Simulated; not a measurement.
Reactions of C$_{3}$H$_{9}$BS, SMILES `CCBSC`.

Program: an electronic-structure code. Geometries: PBE0-D4/def2-TZVP. ΔE: electronic, gas phase. CCSD(T)/CBS adds triple-zeta CCSD(T) − MP2 to the extrapolated MP2 energy (def2 sets, frozen cores). This one scheme is used for every species. DFT in def2-TZVPP. For Se outer-core shells are correlated without core-valence functions, which leaves a few kJ/mol of doubt a bond. Scalar relativity is left out up to krypton. One conformer a species, not always the lowest.

```csv
reaction,CCSD(T)/CBS(def2) (kJ/mol)
`CCBSC` + H₂S → `CCBS` + CH₃SH,6
`CCBSC` + `[OH][AlH2]` → `CC[O][AlH2]` + `BSC`,83
`CCBSC` + `C#C[SeH]` → `C#C[Se]C` + `CCBS`,?
`CCBSC` + `N[SiH3]` → `CCBN[SiH3]` + CH₃SH,?
`CCBSC` + `C[SeH]` → `CC[Se]C` + `BSC`,31
`CCBSC` + `BN` → `BNC` + `CCBS`,23
```

Question: Fill in the missing values. (Estimate.)

Answer: The calculation gave: `CCBSC` + `C#C[SeH]` → `C#C[Se]C` + `CCBS`: -15.5 kJ/mol; `CCBSC` + `N[SiH3]` → `CCBN[SiH3]` + CH₃SH: -33.8 kJ/mol.

Largest T1 diagnostic: 0.014, for `BSC`.

Wall-clock times of runs on species here: PBE0-D4/def2-TZVP vibrational analysis (13 runs), 2.9 s to 4.3 min each. They ran on 2 to 4 threads of various AMD EPYC, Arm Neoverse and Intel Xeon processors (where recorded). Some shared hosts; development build.
